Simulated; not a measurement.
Input (LC-wPBE/def2-TZVPD):

Input:
```yaml
crystal:
  periodic: [false, false, false]
  atoms:
    - {symbol: Br, position_ang: [0.00000000, 0.00000000, 0.00000000]}
basis:
  gaussian:
    orbitals: def2-TZVPD
hamiltonian:
  xc: {name: LC-wPBE}
total_charge: -1
scf: {lower_state_search: full}
```

Output:

```
Functional definition: LC-wPBE
integrals: 0.01 GiB planned
420 factors; their error is unknown
integrals: 0.04 GiB planned
111 factors; integrals over basis functions are off by at most 7.0e-4 eV
mean field: 0.12 GiB planned
mean field evaluation 1: about -70038.4135 eV, gradient 2.6e1 eV
mean field evaluation 2: about -70038.6550 eV, gradient 2.1e1 eV
mean field evaluation 4: about -70038.9651 eV, gradient 8.4e-2 eV
mean field evaluation 8: about -70038.9627 eV, gradient 9.0e-4 eV
mean field -70038.96273843 eV, -2573.8844065231 hartree, gradient 1.2e-5 eV, S^2 0.000000; 0 other end points of the search recorded, 0 dependent functions left out
reference -70038.96273843 eV, -2573.8844065232 hartree; 18, 18 occupied and 39, 39 virtual orbitals, 420 factors
Total energy: -70038.96273843 eV, -2573.8844065232 hartree
```
